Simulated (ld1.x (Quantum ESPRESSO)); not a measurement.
## Scattering properties, RRKJ potential for europium (Eu)

Eu (Z = 63), norm-conserving RRKJ (Kleinman–Bylander form), made with ld1.x (Quantum ESPRESSO) 7.5 (PBE, scalar-relativistic). Core [Kr] 4d10, reference 4f7 5s2 5p6 5d0 6s0 6p0 (charge +2). Waves: 5s (bound): rc 1.70 bohr; 5p (bound): rc 2.00 bohr; 5d (bound, empty): rc 1.95 bohr; 4f (bound): rc 1.45 bohr. Local part: all-electron potential smoothed inside 1.45 bohr (lloc = -1). Core correction: Bessel-smoothed model core inside 1.40 bohr. rho0 = 0.001.

The phase is arctan(r·u′/u) with u = r·R(r), unwrapped; energies in Ry, scanned from -6 to 5 Ry. A pole is an energy at which the radial function vanishes at the test radius. The pseudo phase is shifted by a multiple of π to meet the all-electron one at the reference energy, and phase errors are pseudo minus all-electron; the curves can meet again beyond the range given. Levels narrower than the energy grid can be missing from the lists of poles.

Q: For each channel, where are the poles, and over which energies does the pseudopotential scatter like the atom?

A:

```csv
channel,radius (bohr),reference energy (Ry),"poles, all-electron","poles, pseudo",unbroken range about the reference energy with phases within 0.05 rad,phase error 1 Ry above the reference energy (rad)
s,2.20,-4.28,-3.69,"-3.70, -1.73",below -2.2,-0.004
p,2.20,-2.74,-1.66,-1.67,below 1.0,-0.002
d,2.20,-1.00,1.50,1.42,below 3.7,-0.003
f,2.20,-1.19,-1.02,-1.02,below 0.9,+0.010
```

Note: ghost state, extra bound levels that the all-electron valence spectrum of the same l lacks: s at -24.9 eV. A true bound ghost makes a file unfit for plane-wave use.

Phases in the p channel:

```
E (Ry)  all-electron  pseudo
 -6.00         1.306   1.306
 -5.74         1.292   1.291
 -5.48         1.275   1.274
 -5.22         1.254   1.253
 -4.96         1.228   1.226
 -4.70         1.194   1.192
 -4.44         1.147   1.145
 -4.18         1.079   1.077
 -3.92         0.972   0.969
 -3.66         0.780   0.776
 -3.40         0.385   0.380
 -3.14        -0.328  -0.331
 -2.88        -0.933  -0.933
 -2.62        -1.231  -1.231
 -2.36        -1.385  -1.385
 -2.10        -1.476  -1.477
 -1.84        -1.538  -1.540
 -1.58        -1.583  -1.586
 -1.32        -1.619  -1.622
 -1.06        -1.649  -1.654
 -0.80        -1.675  -1.682
 -0.54        -1.700  -1.708
 -0.28        -1.723  -1.734
 -0.02        -1.747  -1.762
  0.24        -1.771  -1.791
  0.50        -1.797  -1.824
  0.76        -1.826  -1.864
  1.02        -1.859  -1.912
  1.28        -1.897  -1.976
  1.54        -1.943  -2.064
  1.80        -2.001  -2.197
  2.06        -2.076  -2.416
  2.32        -2.178  -2.794
  2.58        -2.321  -3.347
  2.84        -2.530  -3.843
  3.10        -2.830  -4.148
  3.36        -3.209  -4.327
  3.62        -3.583  -4.440
  3.88        -3.872  -4.518
  4.14        -4.071  -4.576
  4.40        -4.208  -4.622
  4.66        -4.305  -4.661
  4.92        -4.376  -4.696
```

Run time: the run behind this took 4.7 s (wall time) on one thread (processor not recorded).
